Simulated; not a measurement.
The structure below was handed to an optimiser as a first guess. C2H8Cl2Si2 (intended: SMILES C[SiH2][Si](C)(Cl)Cl), bond C4-H13 stretched by 1.4 A.

```xyz
14

C      1.9731     0.4963    -0.7650
Si     1.1285    -0.9556     0.0477
Si    -0.7981    -0.2748     0.9445
C     -1.8856     0.4348    -0.3958
Cl    -1.7625    -1.9011     1.8426
Cl    -0.4129     1.1957     2.3835
H      1.3193     0.9044    -1.5629
H      2.1661     1.2827    -0.0068
H      2.9343     0.1640    -1.2076
H      0.8588    -1.9931    -0.9583
H      1.9938    -1.5005     1.1038
H     -1.3747     1.2997    -0.8666
H     -4.0598     1.1894     0.6040
H     -2.0804    -0.3422    -1.1632
```
Charge 0, spin multiplicity 1.

Question: Does this structure survive relaxation with B3LYP (VWN5)-D3(BJ)/def2-TZVP, restricted, and what comes out?

Answer: After 19 energy evaluations the energy has fallen by 118.0 kcal/mol and the intended bonds are there. Against the start: Newly counted as bonds: C4–H13 (2.51 → 1.09 Å). The end point (C1): minimum.

Final geometry:
Distances (Å): C1–Si2 1.880, C1–H7 1.092, C1–H8 1.091, C1–H9 1.092, Si2–Si3 2.340, Si2–H10 1.486, Si2–H11 1.483, Si3–C4 1.862, Si3–Cl5 2.075, Si3–Cl6 2.081, C4–H12 1.092, C4–H13 1.091, C4–H14 1.092; angles (°): Si2–C1–H7 111.0, Si2–C1–H8 110.4, Si2–C1–H9 110.9, H7–C1–H8 108.1, H7–C1–H9 108.0, H8–C1–H9 108.3, C1–Si2–Si3 109.9, C1–Si2–H10 110.9, C1–Si2–H11 111.2, Si3–Si2–H10 108.3, Si3–Si2–H11 107.9, H10–Si2–H11 108.6, Si2–Si3–C4 116.0, Si2–Si3–Cl5 109.3, Si2–Si3–Cl6 107.3, C4–Si3–Cl5 108.2, C4–Si3–Cl6 107.8, Cl5–Si3–Cl6 108.0, Si3–C4–H12 110.2, Si3–C4–H13 110.4, Si3–C4–H14 110.2, H12–C4–H13 108.5, H12–C4–H14 108.8, H13–C4–H14 108.7.

Bonds are judged by distance (1.2 times the sum of covalent radii, 1.32 for bridging hydrogen, 1.5 where pieces are held stiffly; atoms across a flat four-ring of two O, N, S or halogen bridges, and doubly bridged s-block atoms, are not joined).

The first relaxation and Hessian took around 11 core-minutes (rough).
